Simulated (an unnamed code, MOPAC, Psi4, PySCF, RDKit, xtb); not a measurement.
Noncovalent pair: GeH4 (SMILES [GeH4]) (first 5 atoms) with CH4S (SMILES CS); geometry from B3LYP-D3(BJ)/def2-TZVP, rigid monomers moved along the line of their centres of mass till Ge1···S7 is 5.22 Å.
(charge 0, multiplicity 1):
```xyz
11

Ge     0.0000     0.1343     0.1620
H     -1.5239     0.2853     0.2258
H      0.4184    -1.2362     0.7158
H      0.6810     1.2449     0.9731
H      0.4596     0.2324    -1.3049
C      0.9910    -0.4624     5.4773
S     -0.8200    -0.3900     5.2943
H      1.4610    -0.8616     4.5809
H      1.3220     0.5650     5.6187
H      1.2763    -1.0481     6.3485
H     -1.0212    -1.7046     5.1083
```

```tsv
level	interaction energy (kJ/mol)	minus MP2/CBS(def2-SVPD, def2-TZVPPD) + ΔCCSD(T)/def2-SVPD	cost
UFF	-1.8	0.3	-
GFN-FF	-1.8	0.3	-
AM1	-0.1	2.0	-
PM3	0.5	2.6	-
PM7	-1.3	0.8	-
GFN1-xTB	-12.7	-10.6	-
GFN2-xTB	-2.2	-0.1	-
HF/STO-3G (no counterpoise)	-0.2	1.9	-
HF/3-21G (no counterpoise)	-1.7	0.4	-
HF/6-31G*	-0.5	1.6	-
HF/6-31G* (no counterpoise)	-0.9	1.2	-
HF/def2-SVPD	-0.6	1.5	-
HF/def2-TZVPPD	-0.6	1.5	-
PBE/def2-TZVPPD	-1.1	1.0	×1
PBE-D3(BJ)/def2-TZVPPD	-2.6	-0.5	×1
PBE-D4/def2-TZVPPD	-2.6	-0.5	×1
BP86/6-31G* (no counterpoise)	0.0	2.1	-
r2SCAN/def2-TZVPPD	-1.1	1.0	×2
r2SCAN-D3(BJ)/def2-TZVPPD	-2.2	-0.1	×2
r2SCAN-D4/def2-TZVPPD	-2.0	0.0	×2
B3LYP/3-21G (no counterpoise)	-1.4	0.7	-
B3LYP/6-31G*	0.1	2.2	-
B3LYP/6-31G* (no counterpoise)	-0.6	1.5	-
B3LYP/def2-TZVPPD	0.0	2.1	×1
B3LYP-D3(BJ)/def2-TZVPPD	-2.1	0.0	×1
B3LYP-D4/def2-TZVPPD	-2.0	0.1	×1
PBE0-D3(BJ)/def2-TZVPPD	-2.6	-0.5	×1
M06-2X/6-31G* (no counterpoise)	-2.0	0.1	-
wB97X-V/def2-TZVPPD	-2.1	0.0	×3
wB97M-V/def2-TZVPPD	-2.1	0.0	×4
MP2/6-31G* (no counterpoise)	-1.9	0.2	-
MP2/def2-SVPD	-2.1	0.0	-
MP2/def2-TZVPPD	-2.1	0.0	×0.8
MP2/CBS(def2-SVPD, def2-TZVPPD)	-2.1	0.0	-
SCS-MP2/def2-SVPD	-1.7	0.4	-
SCS-MP2/def2-TZVPPD	-1.7	0.3	-
CCSD/def2-SVPD	-1.8	0.3	-
CCSD(T)/def2-SVPD	-2.0	0.1	×5
MP2/CBS(def2-SVPD, def2-TZVPPD) + ΔCCSD(T)/def2-SVPD	-2.1	0.0	×6
SAPT0/aug-cc-pVDZ	-2.2	-0.1	-
```

 The comparison column counts from a level with limits of its own.

The rows run from -12.7 (GFN1-xTB) to 0.5 kJ/mol (PM3). From def2-SVPD to def2-TZVPPD MP2 changes by 0.0. The dispersion term adds -1.5 in PBE-D3(BJ), -1.5 in PBE-D4, -1.1 in r2SCAN-D3(BJ). The 5 functionals in def2-TZVPPD without D3 or D4 span 2.1, from wB97M-V to B3LYP.

Interaction energies are E(AB) − E(A) − E(B) at the monomers' geometry in the complex; basis-set methods are counterpoise corrected. Rows marked so take none. RDKit's UFF carries no charges.

Correlated levels freeze the cores. Filled d and f shells under p-block atoms count as core. CBS: X⁻³ extrapolation of the correlation energy, Hartree–Fock from the larger set. Rows in 3-21G, 6-31G*, STO-3G carry no dispersion term and start afresh at each structure (6-31G* with six Cartesian d functions); the Pople sets are all-electron and without relativity. MP2/6-31G* freezes PySCF's default core, which leaves 3d correlated. The state reached by AM1, PM3, PM7 isn't checked; PM7 holds dispersion and hydrogen-bond terms.

Programs: unnamed code (Gaussian basis) for Hartree–Fock, density functionals and correlated methods; MOPAC for AM1, PM3, PM7 (differences of heats of formation); Psi4 for SAPT; PySCF for 3-21G rows, 6-31G* rows, STO-3G rows, the dispersion terms; RDKit for the force fields; xtb for the GFN methods.

Costs are rough ratios of core time to PBE/def2-TZVPPD (about 16 s over the structures, on one shared machine); a dash marks a level with no comparable run of its own.

The unnamed code is a first-principles code.
